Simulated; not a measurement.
Cartesian coordinates in Å:
```
B -0.541 0.989 1.094
N -0.120 -0.231 0.588
C -0.044 -0.596 -0.801
O 1.270 -0.844 -1.224
H -0.892 1.838 0.324
H -0.542 1.161 2.278
H 0.196 -0.961 1.211
H -0.518 0.207 -1.374
H -0.584 -1.528 -0.985
H 1.776 -0.034 -1.111
```

Total charge 0; spin multiplicity 1.

Task: List the ωB97M-V/def2-TZVPP orbital energies in eV (the Gaussian-basis code of the program). (An estimate is asked.)

Result: The calculation gave: Occupied: -526.30, -394.99, -283.71, -187.41, -31.91, -27.82, -21.62, -18.37, -17.37, -15.77, -15.12, -13.97, -12.47, -11.53, -11.31, -10.62. Lowest empty: 1.72, 2.28, 2.80, 3.52, 3.67, 4.39, 4.85, 5.08.

Wall-clock time of a run on this molecule: wB97M-V/def2-TZVPP single point, 11 s. It ran on 2 threads of Arm Neoverse V1. Shared host; development build.
